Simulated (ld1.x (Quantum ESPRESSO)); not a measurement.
astatine: TM pseudisation with PBE, scalar-relativistic reference atom.

- Element: astatine
- Generator: ld1.x (Quantum ESPRESSO) 7.5
- Type: norm-conserving Troullier–Martins (Kleinman–Bylander form)
- Functional: PBE
- Relativity: scalar-relativistic
- Frozen core: [Xe] 4f14 5d10
- Valence charge: 7
- Reference configuration: 6s2 6p5
- Partial waves: 6s (bound): rc 1.75 bohr; 6p (bound): rc 2.15 bohr; 6d channel at -0.05 Ry: rc 1.95 bohr
- Local potential: the d channel
- Core correction: Bessel-smoothed model core, default radius (core density twice the valence density)

All-electron outer shells of the reference configuration (PBE, scalar-relativistic, ld1.x):

```
shell  level (eV)  outermost node (bohr)  outermost maximum (bohr)
   5p     -116.83                   0.46                      0.82
   5d      -39.62                   0.49                      0.97
   6s      -19.37                   0.93                      1.70
   6p       -6.67                   1.07                      2.19
```

(1) Estimate the cutoffs (Ry, on a coarse ladder) from which the occupation-weighted sum of valence levels, in a spherical-Bessel basis at the reference potential, stays within 10 and 1 mRy of its value at 400 Ry.

(2) What does a ghost test show?

Results:

(1) 30 Ry and 45 Ry.

(2) Ghost states, extra bound levels that the all-electron valence spectrum of the same l lacks: s at -534.2 eV, p at -266.7 eV. A true bound ghost makes a file unfit for plane-wave use.

Its largest configuration-test error is -137 meV (6s2 6p2). 1 of 7 tests not solved or not reliable. Not counted: 6s2 6p1 (solver errors, printed error -50.4 eV).

Time and hardware: the run behind this took 2.1 s of wall time on one thread (processor not recorded).
